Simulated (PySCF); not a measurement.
## A ladder of Hamiltonians for Bk⁹³⁺ (berkelium, charge +93)

Occupied: 1s1/2, 2s1/2. Hartree-Fock calculated with PySCF 2.14 in an even-tempered Gaussian basis (18 s from 32 bohr⁻², ratio 2.3; 16 p from 39 bohr⁻², ratio 2.3), Gaussian nucleus throughout. NR is non-relativistic, sf-X2C the spin-free one-electron X2C Hamiltonian, X2C adds the bare one-electron spin-orbit term, X2C-SNSO screens it by Boettger's factors, DC is four-component Dirac-Coulomb, and the Gaunt and Breit terms are added at first order (total energies over the DC spinors, levels after relaxing the spinors in that mean field). QED terms are absent. Levels marked empty are virtual spinors of this ion.

```tsv
level (eV)	NR	sf-X2C	X2C	X2C-SNSO
1s1/2	-125318.0	-146015.5	-146015.5	-146015.5
2s1/2	-30567.2	-37028.3	-37028.3	-37028.3
2p1/2 (empty)	-30012.7	-32188.6	-36315.1	-36197.8
2p3/2 (empty)	-30012.7	-32188.6	-30829.1	-30854.3
3s1/2 (empty)	-13298.0	-15461.7	-15461.7	-15461.7
```

Q: Where do the four-component calculations put these levels?

A: 1s1/2: DC -146266.7, DC+Gaunt -145828.2, DC+Breit -145834.0; 2s1/2: DC -37064.7, DC+Gaunt -37007.4, DC+Breit -37013.3; 2p1/2 (empty): DC -36249.2, DC+Gaunt -36146.9, DC+Breit -36158.5; 2p3/2 (empty): DC -30861.5, DC+Gaunt -30813.7, DC+Breit -30825.7; 3s1/2 (empty): DC -15471.6, DC+Gaunt -15456.0, DC+Breit -15458.5 (eV).

```csv
Hamiltonian,E (hartree),E − E(DC) (hartree),CPU seconds
NR,-11608.0959,2061.5016,0.54
sf-X2C,-13658.9043,10.6932,0.32
X2C,-13658.9043,10.6932,0.32
X2C-SNSO,-13658.9043,10.6932,0.3
DC,-13669.5975,0.0000,8.8
DC+Gaunt,-13651.1918,18.4057,17
DC+Breit,-13651.6326,17.9649,84
```

Weight of the small component: 1s1/2 0.145, 2s1/2 0.0365, 2p1/2 0.0363, 2p3/2 0.0307, 3s1/2 0.0152.

Koopmans' value for the highest occupied level at DC+Breit: 37013.3 eV, against an ionisation energy of 37000 ± 400 eV (theoretical estimate listed by NIST; NIST Atomic Spectra Database, ionization energies); the former lacks relaxation, correlation, QED and recoil.

The whole ladder took 120 s of wall time on 1 thread of Intel(R) Xeon(R) Platinum 8488C (shared host), launched as `OMP_NUM_THREADS=1 python relrun2.py TASK.json OUT` (a driver that calls PySCF for each Hamiltonian).
